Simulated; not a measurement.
The numbers below are computed, except where a source is named.
All-electron atom: Pu XLIII in [Kr] 4d10 4f6. Level of theory: scalar-relativistic Kohn-Sham, BLYP, spin-polarised, spherical densities, finite nucleus; open shells are filled with parallel spins first (spin-orbit coupling, left out, can overturn this in heavy ions); Fermi nuclear charge, rms radius 5.8948 fm (a radial shooting solver on a logarithmic mesh with Libxc functionals).

Radial electron density D(r) = 4 pi r^2 rho(r):

| r (bohr) | D(r) (e/bohr) | spin D(r) |
|---|---|---|
| 0.000973 | 23.80 | -0.000373 |
| 0.001097 | 27.71 | -0.000432 |
| 0.001237 | 32.16 | -0.000498 |
| 0.001395 | 37.18 | -0.000573 |
| 0.001572 | 42.81 | -0.000655 |
| 0.001773 | 49.08 | -0.000745 |
| 0.001999 | 55.99 | -0.000843 |
| 0.002254 | 63.50 | -0.000947 |
| 0.002541 | 71.57 | -0.00106 |
| 0.002865 | 80.10 | -0.00117 |
| 0.00323 | 88.94 | -0.00129 |
| 0.003642 | 97.89 | -0.00140 |
| 0.004107 | 106.7 | -0.00151 |
| 0.00463 | 115.0 | -0.00162 |
| 0.005221 | 122.4 | -0.00172 |
| 0.005886 | 128.7 | -0.00182 |
| 0.006637 | 133.3 | -0.00193 |
| 0.007483 | 136.0 | -0.00207 |
| 0.008437 | 136.6 | -0.00226 |
| 0.009513 | 135.1 | -0.00254 |
| 0.01073 | 132.0 | -0.00296 |
| 0.01209 | 127.7 | -0.00358 |
| 0.01363 | 123.4 | -0.00446 |
| 0.01537 | 120.3 | -0.00566 |
| 0.01733 | 119.6 | -0.00718 |
| 0.01954 | 122.7 | -0.00897 |
| 0.02204 | 130.0 | -0.0109 |
| 0.02504 | 142.2 | -0.0126 |
| 0.02824 | 156.1 | -0.0133 |
| 0.03184 | 170.1 | -0.0120 |
| 0.0359 | 180.8 | -0.00714 |
| 0.04047 | 185.6 | 0.00428 |
| 0.04563 | 182.9 | 0.0275 |
| 0.05145 | 173.5 | 0.0724 |
| 0.05801 | 161.0 | 0.157 |
| 0.06541 | 150.6 | 0.314 |
| 0.07375 | 147.0 | 0.598 |
| 0.08315 | 152.1 | 1.09 |
| 0.09375 | 163.2 | 1.91 |
| 0.1057 | 173.4 | 3.20 |
| 0.1192 | 174.4 | 5.09 |
| 0.1344 | 161.9 | 7.69 |
| 0.1515 | 138.3 | 11.0 |
| 0.1708 | 112.8 | 14.7 |
| 0.1926 | 95.67 | 18.4 |
| 0.2172 | 91.97 | 21.4 |
| 0.2448 | 98.00 | 23.0 |
| 0.2761 | 103.8 | 22.7 |
| 0.3113 | 99.92 | 20.2 |
| 0.3509 | 83.80 | 16.2 |
| 0.3957 | 60.00 | 11.6 |
| 0.4461 | 36.24 | 7.23 |
| 0.503 | 18.25 | 3.90 |
| 0.5672 | 7.557 | 1.78 |
| 0.6395 | 2.533 | 0.674 |
| 0.721 | 0.6750 | 0.207 |
| 0.8129 | 0.1405 | 0.0501 |
| 0.9166 | 0.02238 | 0.00934 |
| 1.033 | 0.002614 | 0.00128 |

D(r) has 4 maxima, at r = 0.00824, 0.0411, 0.114, 0.283 bohr, and minima at 0.0168, 0.0732, 0.212 bohr, inside which lie 1.84, 10.90, 30.05 electrons.

The run behind this took 0.22 s of wall time on one thread (processor not recorded).
